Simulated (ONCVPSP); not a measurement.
**dysprosium (Dy): ONCV pseudisation with PBE, scalar-relativistic reference atom.**

ONCVPSP 4.0.1 input, shortened (lines: element, Z, core and valence counts, functional; n l f; lmax; l rc ep ncon nbas qcut; lloc lpopt rc5 dvloc0; l nproj debl; icmod fcfact rcfact), PBE, scalar-relativistic:

```
  Dy 66.00    9    4        4      upf
    1    0    2.00
    2    0    2.00
    2    1    6.00
    3    0    2.00
    3    1    6.00
    3    2   10.00
    4    0    2.00
    4    1    6.00
    4    2   10.00
    4    3   10.00
    5    0    2.00
    5    1    6.00
    6    0    2.00
    3
    0    1.90    0.00    5    8    6.00
    1    1.95    0.00    3    6    7.80
    2    1.45    0.37    4    7    6.50
    3    1.10    0.00    5    9   14.70
    3    5    1.10    0.00
    0    2    2.20
    1    3    3.20
    2    3    3.40
    3    0    1.90
    3    2.00    1.80
```

All-electron outer shells of the reference configuration (PBE, scalar-relativistic, ld1.x):

```json
{"shell": "5s", "level (eV)": "-48.92", "outermost node (bohr)": "0.63", "outermost maximum (bohr)": "1.16"}
{"shell": "5p", "level (eV)": "-25.35", "outermost node (bohr)": "0.67", "outermost maximum (bohr)": "1.33"}
{"shell": "6s", "level (eV)": "-3.75", "outermost node (bohr)": "1.57", "outermost maximum (bohr)": "3.48"}
{"shell": "4f", "level (eV)": "-3.11", "outermost node (bohr)": "–", "outermost maximum (bohr)": "0.54"}
```

(1) Is a potential produced?

Answers

(1) No. ONCVPSP 4.0.1 stopped with "sratom123: lschfb convergence ERROR n,l,iter= 4 3 4": the all-electron bound-state solver failed for one shell.

The ONCVPSP run behind this lasted 0.22 s of wall time on one thread (processor not recorded).
